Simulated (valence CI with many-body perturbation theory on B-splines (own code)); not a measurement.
# E1 transitions of Th83+

Method: valence CI with perturbative core correlation (CI+MBPT): five valence electrons over a frozen Dirac-Fock core [He], radial functions for each j: 9 s, 9 p, 8 d, 6 f, 3 g, 1 h, with the one-electron correlation potential Σ1 (screened to all orders), the two-electron term Σ2, the three-electron term Σ3, Breit, model QED; selected single and double excitations, second order for the rest (own B-spline code, finite nucleus).

No measured spectrum was set against this ion. As an estimate, large intervals hold to a few tenths of a per cent, small ones and those within an open d or f shell to about a per cent. Among the levels kept, up to 1300 cm⁻¹ of a level comes from second order outside the variational space, and about a tenth of that is noise between levels of different J, which matters for small intervals.

Lines 1 to 50 of 256 in falling wavelength, among levels below 18559 eV, chosen from the strongest by gf and those to the six lowest levels. Wavelengths and rates use the calculated energies. Electric multipoles are in the length gauge, E1 and E2 with the static RPA response of the core. Weak lines are less certain than strong ones. Lines between different terms over intervals too small for the method are left out, as are lines whose strength nearly cancels. The highest levels of a list are the least certain.

Levels are named by their leading jj configuration (3d3/2^4 stands for four electrons in 3d with j = 3/2), which in mixed levels can hold well under half, so a name can repeat and another be missing. Letters in brackets count levels of one name in rising energy.

```tsv
λ vac (Å)	Upper	Lower	A (s⁻¹)	log gf	Branch %
78.85	(2s 2p1/2^2 2p3/2 3p1/2) J=5/2	(2s 2p1/2^2 2p3/2 3s) J=5/2	1.12e+10	-1.20	0.0
78.29	(2s 2p1/2^2 2p3/2 3p1/2) J=3/2 [a]	(2s 2p1/2^2 2p3/2 3s) J=5/2	1.87e+10	-1.16	0.0
60.23	(2s^2 2p1/2 2p3/2 3p1/2) J=3/2 [b]	(2s^2 2p1/2 2p3/2 3s) J=5/2	3.12e+10	-1.17	0.2
35.54	(2s^2 2p1/2 2p3/2 3d5/2) J=3/2 [b]	(2s^2 2p1/2 2p3/2 3p3/2) J=1/2 [b]	9.17e+10	-1.16	0.0
35.44	(2s^2 2p1/2 2p3/2 3d5/2) J=3/2 [a]	(2s^2 2p1/2 2p3/2 3p3/2) J=3/2 [b]	8.28e+10	-1.21	0.0
34.44	(2s 2p1/2^2 2p3/2 3d5/2) J=5/2	(2s 2p1/2^2 2p3/2 3p3/2) J=5/2 [a]	9.96e+10	-0.97	0.0
34.17	(2s 2p1/2^2 2p3/2 3d5/2) J=9/2	(2s 2p1/2^2 2p3/2 3p3/2) J=7/2	2.55e+11	-0.35	34.9
33.91	(2s 2p1/2^2 2p3/2 3d5/2) J=7/2	(2s 2p1/2^2 2p3/2 3p3/2) J=5/2 [a]	2.38e+11	-0.48	0.0
33.62	(2s^2 2p1/2 2p3/2 3d5/2) J=7/2 [b]	(2s^2 2p1/2 2p3/2 3p3/2) J=5/2 [b]	1.84e+11	-0.60	0.0
33.58	(2s^2 2p1/2 2p3/2 3d5/2) J=5/2 [b]	(2s^2 2p1/2 2p3/2 3p3/2) J=3/2 [b]	1.42e+11	-0.84	0.0
33.41	(2s^2 2p1/2 2p3/2 3d5/2) J=7/2 [a]	(2s^2 2p1/2 2p3/2 3p3/2) J=5/2 [a]	2.30e+11	-0.51	0.5
33.26	(2s 2p1/2^2 2p3/2 3d5/2) J=3/2	(2s 2p1/2^2 2p3/2 3p3/2) J=1/2 [a]	1.02e+11	-1.17	0.0
33.07	(2s^2 2p1/2^2 3d5/2) J=5/2	(2s^2 2p1/2^2 3p3/2) J=3/2	3.03e+11	-0.53	0.0
32.97	(2s 2p1/2^2 2p3/2 3d5/2) J=9/2	(2s^2 2p1/2 2p3/2 3d5/2) J=7/2 [b]	4.61e+10	-1.12	6.3
32.86	(2s^2 2p1/2 2p3/2 3d5/2) J=9/2	(2s^2 2p1/2 2p3/2 3p3/2) J=7/2	3.05e+11	-0.31	38.7
32.46	(2s 2p1/2^2 2p3/2 3p3/2) J=7/2	(2s^2 2p1/2 2p3/2 3p3/2) J=5/2 [b]	5.07e+10	-1.19	0.0
32.44	(2s 2p1/2^2 2p3/2 3d5/2) J=5/2	(2s 2p1/2^2 2p3/2 3p3/2) J=3/2 [a]	1.73e+11	-0.78	0.0
31.95	(2s^2 2p1/2 2p3/2 3d5/2) J=5/2 [a]	(2s^2 2p1/2 2p3/2 3p3/2) J=3/2 [a]	2.15e+11	-0.70	0.0
31.81	(2s^2 2p1/2 2p3/2 3d5/2) J=3/2 [a]	(2s^2 2p1/2 2p3/2 3p3/2) J=1/2 [a]	1.71e+11	-0.98	0.0
30.99	(2s 2p1/2^2 2p3/2 3d5/2) J=7/2	(2s 2p1/2^2 2p3/2 3p3/2) J=7/2	7.92e+10	-1.04	0.0
30.97	(2s 2p1/2^2 2p3/2 3d5/2) J=3/2	(2s 2p1/2^2 2p3/2 3p3/2) J=3/2 [a]	1.79e+11	-0.99	0.0
29.47	(2s 2p1/2^2 2p3/2 3p3/2) J=7/2	(2s^2 2p1/2 2p3/2 3p3/2) J=7/2	7.34e+10	-1.12	0.0
28.49	(2s 2p1/2^2 2p3/2 3p3/2) J=7/2	(2s^2 2p1/2 2p3/2 3p3/2) J=5/2 [a]	9.82e+10	-1.02	0.0
27.03	(2s 2p1/2^2 2p3/2^2) J=5/2	(2s^2 2p1/2 2p3/2^2) J=5/2	3.47e+10	-1.64	0.2
25.83	(2s 2p1/2^2 2p3/2^2) J=5/2	(2s^2 2p1/2 2p3/2^2) J=3/2	4.81e+10	-1.54	0.2
23.60	(2s 2p1/2^2 2p3/2^2) J=1/2	(2s^2 2p1/2 2p3/2^2) J=1/2	1.15e+11	-1.72	0.2
20.61	(2s 2p1/2^2 2p3/2^2) J=3/2	(2s^2 2p1/2 2p3/2^2) J=5/2	1.35e+11	-1.46	0.1
19.90	(2s 2p1/2^2 2p3/2^2) J=3/2	(2s^2 2p1/2 2p3/2^2) J=3/2	3.96e+10	-2.03	0.0
11.35	(2s 2p1/2^2 2p3/2 3p3/2) J=5/2 [a]	(2s 2p1/2^2 2p3/2 3s) J=3/2 [b]	6.36e+11	-1.13	0.1
10.93	(2s^2 2p1/2 2p3/2 3d3/2) J=5/2 [b]	(2s^2 2p1/2 2p3/2 3p1/2) J=3/2 [b]	4.05e+12	-0.36	0.1
10.93	(2s^2 2p1/2 2p3/2 3d5/2) J=7/2 [a]	(2s 2p1/2^2 2p3/2 3s) J=5/2	6.63e+11	-1.02	1.5
10.87	(2s^2 2p1/2 2p3/2 3d3/2) J=3/2 [b]	(2s^2 2p1/2 2p3/2 3p1/2) J=3/2 [b]	4.27e+12	-0.52	0.1
10.75	(2s^2 2p1/2 2p3/2 3d3/2) J=1/2 [b]	(2s^2 2p1/2 2p3/2 3p1/2) J=3/2 [b]	5.19e+12	-0.75	0.1
10.70	(2s^2 2p1/2 2p3/2 3d5/2) J=3/2 [b]	(2s 2p1/2^2 2p3/2 3s) J=3/2 [a]	1.25e+12	-1.07	0.0
10.65	(2s^2 2p1/2 2p3/2 3d3/2) J=5/2 [a]	(2s^2 2p1/2 2p3/2 3p1/2) J=5/2	1.51e+12	-0.81	0.4
10.64	(2s 2p1/2^2 2p3/2 3d3/2) J=5/2 [a]	(2s 2p1/2^2 2p3/2 3p1/2) J=3/2 [a]	3.37e+12	-0.46	0.9
10.63	(2s 2p1/2^2 2p3/2 3d3/2) J=5/2 [a]	(2s 2p1/2^2 2p3/2 3p1/2) J=5/2	3.86e+12	-0.41	1.0
10.61	(2s 2p1/2^2 2p3/2 3d3/2) J=3/2 [b]	(2s 2p1/2^2 2p3/2 3p1/2) J=3/2 [b]	3.11e+12	-0.68	0.5
10.61	(2s^2 2p1/2 2p3/2 3p3/2) J=1/2 [a]	(2s^2 2p1/2 2p3/2 3s) J=3/2 [b]	2.33e+12	-1.10	12.2
10.60	(2s 2p1/2^2 2p3/2 3d3/2) J=3/2 [b]	(2s 2p1/2^2 2p3/2 3p1/2) J=1/2	3.98e+12	-0.57	0.7
10.58	(2s 2p1/2^2 2p3/2 3p3/2) J=3/2 [a]	(2s 2p1/2^2 2p3/2 3s) J=3/2 [a]	6.64e+12	-0.35	0.6
10.58	(2s 2p1/2^2 2p3/2 3d3/2) J=5/2 [b]	(2s 2p1/2^2 2p3/2 3p1/2) J=3/2 [b]	7.37e+12	-0.13	2.5
10.57	(2s^2 2p1/2^2 3d3/2) J=3/2	(2s^2 2p1/2^2 3p1/2) J=1/2	7.32e+12	-0.31	1.2
10.57	(2s 2p1/2^2 2p3/2 3d3/2) J=3/2 [a]	(2s 2p1/2^2 2p3/2 3p1/2) J=3/2 [a]	5.87e+12	-0.41	0.7
10.57	(2s^2 2p1/2 2p3/2 3p3/2) J=3/2 [a]	(2s^2 2p1/2 2p3/2 3s) J=3/2 [b]	5.32e+12	-0.45	27.1
10.56	(2s 2p1/2^2 2p3/2 3d3/2) J=3/2 [a]	(2s 2p1/2^2 2p3/2 3p1/2) J=5/2	1.55e+12	-0.98	0.2
10.55	(2s^2 2p1/2 2p3/2 3d3/2) J=5/2 [a]	(2s^2 2p1/2 2p3/2 3p1/2) J=3/2 [a]	5.75e+12	-0.24	1.3
10.55	(2s^2 2p1/2 2p3/2 3d3/2) J=3/2 [a]	(2s^2 2p1/2 2p3/2 3p1/2) J=3/2 [a]	2.83e+12	-0.72	0.2
10.54	(2s 2p1/2^2 2p3/2 3d3/2) J=7/2	(2s 2p1/2^2 2p3/2 3p1/2) J=5/2	7.29e+12	-0.01	5.1
10.51	(2s 2p1/2^2 2p3/2 3p3/2) J=5/2 [b]	(2s 2p1/2^2 2p3/2 3s) J=3/2 [b]	9.71e+12	-0.02	1.7
```

Timing: the run behind this took 2.7 min (wall time) on one thread of Arm Neoverse V1. The host was shared with other jobs, which can slow a run.
